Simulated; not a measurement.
Reactions of `COB(C)S`.

Gas-phase electronic energies from the program, PBE0-D4/def2-TZVP geometries. CCSD(T)/CBS is the MP2 limit (def2-TZVPP, def2-QZVPP) plus CCSD(T) − MP2 in def2-TZVPP, frozen cores. This one scheme is used for every species, atoms too. DFT in def2-TZVPP. Open shells (•) are unrestricted, without spin–orbit coupling. Spin–orbit coupling would lower the free atoms: a little for B, C, O, S. For Se outer-core shells are correlated without core-valence functions, so the limit isn't a true one: a few kJ/mol of doubt a bond, and 10 to 20 or more in all where bonds break to atoms. Scalar relativity is left out up to krypton. Each species was taken in one conformer, which may not be the lowest.

```csv
reaction,CCSD(T)/CBS(def2) (kJ/mol)
`COB(C)S` + NH₃ → `CB(N)S` + CH₃OH,24
`COB(C)S` + H₂Se → `COB(C)[SeH]` + H₂S,2
`COB(C)S` → B• + 2 C• + 7 H• + O• + S•,4646
`COB(C)S` → `[CH2]` (triplet) + `COBS`,486
`COB(C)S` + `O[SiH3]` → `CB(S)O[SiH3]` + CH₃OH,?
`COB(C)S` + CH₄ → `CB(C)S` + CH₃OH,130
`COB(C)S` + H–F → `COB(F)S` + CH₄,-126
`COB(C)S` + H₂O → `COB(O)S` + CH₄,?
`COB(C)S` + `O[SiH3]` → `COB(S)O[SiH3]` + CH₄,?
```

Q: Fill in the missing values. (Best estimate.)

A: Computed: `COB(C)S` + `O[SiH3]` → `CB(S)O[SiH3]` + CH₃OH: +8.6 kJ/mol; `COB(C)S` + H₂O → `COB(O)S` + CH₄: -113.8 kJ/mol; `COB(C)S` + `O[SiH3]` → `COB(S)O[SiH3]` + CH₄: -118.6 kJ/mol.

Largest T1 diagnostic: 0.014, for B•.

Wall times of runs on species here (2 to 13 atoms): PBE0-D4/def2-TZVPP single point (18 runs), 0.15 to 4.3 s each on 2 to 4 threads, plus one NVIDIA H100 GPU for one of the runs; MP2/def2-QZVPP single point (8 runs), 4.3 to 30 s each on 2 to 4 threads, plus one NVIDIA H100 GPU for one of the runs. They ran on various AMD EPYC and Arm Neoverse processors (where recorded). Some hosts and some GPUs were shared, and the program was a development build.
